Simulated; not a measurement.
Gas-phase electronic energies from the program, PBE0-D4/def2-TZVP geometries. CCSD(T)/CBS is the MP2 limit (def2-TZVPP, def2-QZVPP) plus CCSD(T) − MP2 in def2-TZVPP, frozen cores. This one scheme is used for every species. DFT in def2-TZVPP. For Br outer-core shells are correlated without core-valence functions, which leaves a few kJ/mol of doubt a bond. Scalar relativity is left out up to krypton. Each species was taken in one conformer, which may not be the lowest.

Consider the ligand exchange at the Si–C bond: `NC[SiH](O)Br` + `C=N` → `C=N[SiH](O)Br` + CH₃NH₂.

`NC[SiH](O)Br`:

Z-matrix (Å, degrees):
```
C
Si 1 1.870
N 1 1.462 2 114.5
H 1 1.094 2 109.6 3 123.4
H 1 1.096 2 108.3 3 -121.9
Br 2 2.238 1 108.7 3 -59.9
O 2 1.639 1 106.1 3 57.5
H 2 1.485 1 115.6 3 -178.2
H 3 1.014 1 110.1 2 61.2
H 3 1.013 1 110.1 2 -55.9
H 7 0.958 2 118.7 1 -168.5
```

`C=N`:

Cartesian coordinates in Å:
```
C 0.127 -0.144 -0.339
N -0.575 0.644 0.349
H 0.808 -0.900 0.071
H 0.069 -0.087 -1.428
H -0.429 0.487 1.347
```

`C=N[SiH](O)Br`:

```xyz
9

C     0.613   -0.033    1.679
N    -0.166    0.383    0.783
Si   -0.216   -0.220   -0.837
O    -0.155    1.021   -1.886
Br   -2.127   -1.332   -0.998
H     0.589    0.412    2.680
H     1.346   -0.842    1.538
H     0.890   -1.131   -1.199
H    -0.774    1.743   -1.759
```

CH₃NH₂:

```xyz
7

C     0.467    0.159    0.282
N    -0.853    0.024   -0.311
H     1.178   -0.642    0.035
H     0.373    0.198    1.370
H     0.910    1.107   -0.033
H    -1.286   -0.843   -0.022
H    -0.789   -0.003   -1.320
```

CCSD(T)/CBS gives -0.54 eV.

Task: Another level gave -0.46 eV. Which?
A. PBE-D4/def2-TZVPP
B. HF/def2-TZVPP
C. ωB97M-V/def2-TZVPP
D. SCS-MP2/def2-TZVPP

Result: A. PBE-D4 -0.46, SCS-MP2/def2-TZVPP -0.59, ωB97M-V -0.52, HF/def2-TZVPP -0.70 eV.

Largest T1 diagnostic among the species: 0.012.

The D4 term adds +0.03 eV with B3LYP and +0.02 eV with PBE0; it sums over pairs of atoms, weighted by their polarisabilities, and B3LYP, whose exchange is more repulsive, gets the larger term. From PBE to PBE0 (25 % exact exchange), in def2-TZVPP and without D4, ΔE moves by −0.04 eV. In def2-TZVPP, CCSD(T) changes the Hartree–Fock value by +0.17 eV (the triples alone add +0.02 eV) and MP2 changes it by +0.13 eV.

B3LYP here is the variant with VWN-RPA as its local correlation; programs differ in this.

CCSD(T)/CBS has its own doubt, a few kJ/mol and more with outer-core shells, so smaller differences from it don't rank the levels.

Wall-clock times of runs on species here (5 to 11 atoms): PBE-D4/def2-TZVPP single point (4 runs), 1.1 to 4.7 s each on 2 to 4 threads; B97M-V/def2-TZVPP single point (2 runs), 3.2 to 3.6 s each on 2 threads; MP2/def2-QZVPP single point (3 runs), 4.2 to 23 s each on 2 to 4 threads, plus one NVIDIA H100 GPU for one of the runs; wB97M-V/def2-TZVPP single point (4 runs), 3.5 to 20 s each on 2 to 4 threads; PBE0-D4/def2-TZVP relaxation (4 runs), 4.4 to 66 s each on 2 to 4 threads, plus one NVIDIA H100 GPU for one of the runs; CCSD(T)/def2-QZVPP single point, 21 s on 2 threads. They ran on AMD EPYC 7R13 or Arm Neoverse V1 (where recorded). Some hosts and some GPUs were shared with other jobs. The program was a development build.
